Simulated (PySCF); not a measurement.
Ga(H)(Cl)2(OH2) (Cl2GaH3O), SMILES O.[Cl][GaH][Cl] (of its parts, which are bonded in the computed structure), neutral, multiplicity 1. Atoms are numbered in the order given.

```xyz
7

Ga     0.5888    -0.0457     0.0000
H      2.1088    -0.3502     0.0000
Cl    -0.4339     0.6066    -1.8294
Cl    -0.4339     0.6066     1.8294
O     -0.4442    -1.8982     0.0000
H     -1.0279    -1.8364     0.7778
H     -1.0279    -1.8364    -0.7778
```

Geometry: B3LYP-D3(BJ)/def2-SVP. The structure was generated by enumeration; whether it is a known compound was not checked.

Method: M06-2X/def2-TZVP (PySCF).

Symmetry labels are those of the subgroup Cs that the program uses (full group Cs).

Computed valence orbital energies around the gap with their symmetry:
```
orbital  symmetry  energy (eV)
-------  --------  -----------
HOMO−7         A'       -14.74
HOMO−6         A'       -13.03
HOMO−5         A"       -11.41
HOMO−4         A'       -11.29
HOMO−3         A'       -10.53
HOMO−2         A"       -10.33
HOMO−1         A"       -10.05
HOMO           A'       -10.00
LUMO           A'         0.22
LUMO+1         A'         0.56
LUMO+2         A"         1.74
LUMO+3         A'         1.87
```
